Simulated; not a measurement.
A set of 12 reactions (ligand exchange), with CCSD(T)/CBS values in kJ/mol:

```tsv
reaction	ΔE
`[F][Ta]([F])([F])([F])[Cl]` + HCl → `[F][Ta]([F])([F])([Cl])[Cl]` + H–F	17.9
`N[SiH2][NH][GeH2][NH2]` + CH₃NH₂ → `CN[SiH2]N` + `[NH2][GeH2][NH2]`	14.2
`C[Si]1([SiH3])[BH][AlH]1` + `N[Si](N)(O)O` → `N[Si](N)(O)O[SiH3]` + `C[SiH]1[BH][AlH]1`	-52.8
`C[O][W](=[O])([OH])([Cl])[Cl]` + HCl → `C[O][W](=[O])([Cl])([Cl])[Cl]` + H₂O	-15.3
`[NH2][GeH2][F]` + `[NH2][GeH3]` → `[F][GeH2][NH][GeH3]` + NH₃	-14.3
`C=C[SiH](C)O[SiH3]` + `NC(=O)S` → `O=C(S)N[SiH3]` + `C=C[SiH](C)O`	53.6
`C[Si](N)(O)[SiH3]` + `N[SiH2]O[SiH3]` → `[SiH3]N[SiH2]O[SiH3]` + `C[SiH](N)O`	-63.9
`[GeH3][CH]1[CH2][GaH]1` + `[SiH3][SeH]` → `[SiH3][Se][GeH3]` + `[CH2]1[CH2][GaH]1`	-15.4
`C=CS[SiH2]C` + `S[SiH2]Cl` → `C[SiH2]S[SiH2]Cl` + `C=CS`	-6.2
`BN([SiH3])[SiH2]C` + `S[SiH2]Cl` → `C[SiH2]S[SiH2]Cl` + `BN[SiH3]`	-17.8
`C[S][Ga]([Cl])[Cl]` + `CC(C)(C)O` → `CC(C)(C)[O][Ga]([Cl])[Cl]` + CH₃SH	34.6
`CCO[SiH2]P` + `N[SiH2]F` → `F[SiH2]NP` + `CCO[SiH3]`	45.9
```

Gas-phase electronic energies from the program, PBE0-D4/def2-TZVP geometries. CBS: MP2 limit from def2 TZ/QZ plus the TZ coupled-cluster correction, frozen cores. This one scheme is used for every species. DFT in def2-TZVPP. B3LYP here is the variant with VWN-RPA as its local correlation; programs differ in this. Elements past krypton have def2 core potentials. For Ga, Ge, Se, Ta, W outer-core shells are correlated without core-valence functions, which leaves a few kJ/mol of doubt a bond. Scalar relativity is left out up to krypton. Each species was taken in one conformer, which may not be the lowest. Close contacts that the SMILES don't draw, and that count in the energies: H···Al 1.90 Å in `C[Si]1([SiH3])[BH][AlH]1`.

Q: Give the mean, mean absolute and largest difference (level minus CCSD(T)/CBS, kJ/mol) for: r2SCAN-D4, PBE0-D4, ωB97X-V, ωB97M-V, B2PLYP, r2SCAN, B3LYP, HF/def2-TZVPP, SCS-MP2/def2-TZVPP, CCSD/def2-TZVPP, CCSD(T)/def2-TZVPP, MP2/def2-QZVPP, SCS-MP2/def2-QZVPP, CCSD/CBS(def2). (Best estimate.)

A: Computed: 
```
             level  mean  mean absolute  largest
         r2SCAN-D4   3.1            5.1      9.8
           PBE0-D4   3.3            6.3     19.8
           ωB97X-V   0.4            5.8    -24.3
           ωB97M-V   0.5            3.5     10.1
            B2PLYP   0.5            3.3     -8.4
            r2SCAN   3.3            5.5     10.5
             B3LYP   3.6            6.3     12.8
     HF/def2-TZVPP  -2.3           13.1    -35.2
SCS-MP2/def2-TZVPP  -4.1            5.8    -18.6
   CCSD/def2-TZVPP  -0.5            5.0    -13.4
CCSD(T)/def2-TZVPP  -0.1            2.9     -6.9
    MP2/def2-QZVPP  -4.8            4.8    -19.6
SCS-MP2/def2-QZVPP  -4.2            5.4    -16.5
    CCSD/CBS(def2)  -0.4            2.6     -7.1
```

The largest T1 diagnostic in the set is 0.021, for `C[O][W](=[O])([OH])([Cl])[Cl]` (customary mark 0.02).

CCSD(T)/CBS is a level of theory with its own doubt, and the functionals carry their triple-zeta basis error, so these figures describe this set and don't rank the functionals.

Wall-clock times of runs on species here (2 to 17 atoms): PBE0-D4/def2-TZVPP single point (45 runs), 0.15 to 10 s each on 2 to 4 threads, plus one NVIDIA H100 GPU for 9 of the runs; B97M-V/def2-TZVPP single point (38 runs), 0.45 to 16 s each on 2 to 4 threads, plus one NVIDIA H100 GPU for 5 of the runs; wB97M-V/def2-TZVPP single point (45 runs), 0.55 to 31 s each on 2 to 4 threads, plus one NVIDIA H100 GPU for 9 of the runs; CCSD(T)/def2-QZVPP single point (7 runs), 0.75 s to 5.6 min each on 2 to 4 threads, plus one NVIDIA H100 GPU for one of the runs; PBE0-D4/def2-TZVP relaxation (45 runs), 0.65 s to 4 min each on 2 to 4 threads, plus one NVIDIA H100 GPU for 10 of the runs; PBE0-D4/def2-TZVP vibrational analysis (35 runs), 0.8 s to 7.6 min each on 2 to 4 threads, plus one NVIDIA H100 GPU for 4 of the runs. They ran on various AMD EPYC, Arm Neoverse and Intel Xeon processors (where recorded). Some hosts and some GPUs were shared, so the times are rough. The program was a development build.
